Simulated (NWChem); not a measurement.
|  | SMILES | formula | geometry optimised at |
|---|---|---|---|
| A | [OH][Cd][F] | CdHOF | PBE0/def2-SVP |
| B | F[B](Cl)[GeH3] | BGeH3ClF | PBE0/def2-SVP |
| C | C[N+]#[C-]->[Au][F] | C2H3AuFN | PBE0/def2-SVP |
| D | [O]([Be][Br])[SiH3] | BeSiH3OBr | PBE-D3(BJ)/def2-SVP |

Rank by dipole moment, lowest first, as NWChem gives it at PBE/def2-SVP; def2 core potentials past Kr. Flexible species stand in one conformer each, which need not be the lowest.

B (0.28 D), D (1.20 D), A (1.95 D), C (8.52 D)
